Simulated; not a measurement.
# Molecular dynamics, step by step

C6H18AlN (SMILES CN(C)C.C[Al](C)C), singlet, PBE-D4/def2-SVP. Settings (timestep in fs, temperature in K; T counts 72 degrees of freedom):

```yaml
hamiltonian: {xc: pbe, dispersion: d4}
md: {n_steps: 80, timestep: 0.5, temperature: 200, ensemble: nvt_nose_hoover, seed: 675, initial_velocities: maxwell_boltzmann}
```

Start (the SMILES describes the start alone):

```xyz
26
angstrom
C -0.4064 -1.4719 -1.9104
N 0.2497 -0.2363 -2.2652
C 0.8711 0.3816 -1.1326
C -0.6456 0.6702 -2.9434
H -0.8090 -1.9475 -2.8071
H 0.3095 -2.1566 -1.4512
H -1.2399 -1.3224 -1.1994
H 1.5647 -0.3099 -0.6505
H 0.1126 0.7251 -0.3840
H 1.4243 1.2754 -1.4279
H -1.0462 0.1935 -3.8404
H -0.1050 1.5689 -3.2483
H -1.4976 0.9801 -2.3105
C 1.5195 1.4517 2.2089
Al 0.1072 0.1424 1.8337
C -1.7720 0.7092 1.7848
C 0.5385 -1.7722 1.8413
H 1.2715 2.4549 1.8503
H 2.4829 1.1663 1.7755
H 1.6788 1.5347 3.2909
H -1.8991 1.7214 1.3902
H -2.1867 0.7140 2.8006
H -2.3988 0.0348 1.1940
H 0.5116 -2.1509 2.8705
H 1.5413 -1.9865 1.4600
H -0.1771 -2.3700 1.2701
```

```csv
step,time (fs),potential energy less the start (meV),kinetic energy (meV),T (K)
0,0.00,0.0,620.4,200
5,2.50,154.5,468.2,151
10,5.00,242.5,379.9,122
15,7.50,283.1,339.7,110
20,10.00,173.6,448.8,145
25,12.50,177.7,446.5,144
30,15.00,214.2,410.0,132
35,17.50,318.3,307.6,99
40,20.00,314.6,312.6,101
45,22.50,207.8,419.4,135
50,25.00,227.9,401.8,130
55,27.50,230.2,401.2,129
60,30.00,304.7,329.6,106
65,32.50,163.3,471.0,152
70,35.00,228.9,410.6,132
75,37.50,175.0,465.3,150
80,40.00,322.9,322.0,104
```

Step 75, positions (Å) and forces (eV/Å):

```csv
atom,x,y,z,Fx,Fy,Fz
C1,-0.470,-1.485,-2.041,0.327,-0.684,-0.490
N2,0.207,-0.248,-2.302,-0.126,0.273,-0.538
C3,0.809,0.292,-1.144,1.031,0.526,0.261
C4,-0.638,0.699,-3.032,0.468,-0.741,-0.590
H5,-0.792,-1.900,-3.024,-0.272,-0.108,0.323
H6,0.225,-2.235,-1.589,-0.115,0.229,-0.049
H7,-1.334,-1.364,-1.345,-0.297,-0.096,0.027
H8,1.632,-0.347,-0.724,-0.228,0.186,-0.333
H9,0.071,0.430,-0.311,-0.409,0.234,0.448
H10,1.206,1.307,-1.384,0.092,-0.225,0.301
H11,-0.916,0.207,-3.994,-0.172,0.101,0.160
H12,-0.067,1.602,-3.338,-0.075,0.036,0.357
H13,-1.577,0.956,-2.495,-0.140,0.273,0.125
C14,1.499,1.545,2.321,0.718,-0.455,0.164
Al15,0.133,0.125,1.880,0.546,0.167,0.164
C16,-1.728,0.773,1.770,-0.233,-0.298,0.064
C17,0.623,-1.815,1.943,-0.038,0.182,-0.554
H18,1.057,2.573,2.232,0.269,-0.321,0.099
H19,2.477,1.501,1.701,-1.110,0.052,0.790
H20,1.780,1.356,3.426,-0.137,0.358,-1.115
H21,-1.690,1.837,1.449,-0.162,-0.058,0.007
H22,-2.174,0.745,2.805,0.007,0.002,-0.504
H23,-2.381,0.195,1.057,0.190,0.303,0.460
H24,0.068,-2.343,2.751,0.162,0.012,-0.025
H25,1.732,-2.005,2.046,-0.697,0.006,-0.097
H26,0.237,-2.253,0.971,0.399,0.044,0.547
```

Last step (80):

```
26
angstrom
C -0.4713 -1.5003 -2.0482
N 0.1935 -0.2466 -2.3016
C 0.8085 0.2855 -1.1516
C -0.6328 0.7063 -3.0356
H -0.7726 -1.9150 -3.0627
H 0.2319 -2.2444 -1.5951
H -1.3520 -1.3744 -1.3308
H 1.6155 -0.3480 -0.7207
H 0.0670 0.4619 -0.2821
H 1.1965 1.3215 -1.4209
H -0.8970 0.2386 -4.0320
H -0.0278 1.6192 -3.3520
H -1.5941 0.9632 -2.4867
C 1.4957 1.5411 2.3266
Al 0.1364 0.1262 1.8851
C -1.7209 0.7660 1.7705
C 0.6295 -1.8080 1.9476
H 1.0497 2.6226 2.2419
H 2.4302 1.5223 1.7341
H 1.7838 1.3307 3.3856
H -1.6914 1.8818 1.4374
H -2.1642 0.7585 2.7988
H -2.3691 0.2247 1.0579
H 0.0237 -2.4018 2.7344
H 1.7160 -1.9774 2.0871
H 0.2468 -2.2457 0.9869
```

Hardware: 11 CPU threads of an AMD EPYC 7R13 and one NVIDIA H100, shared host. Wall time 45 s; peak host memory 1.6 GiB.
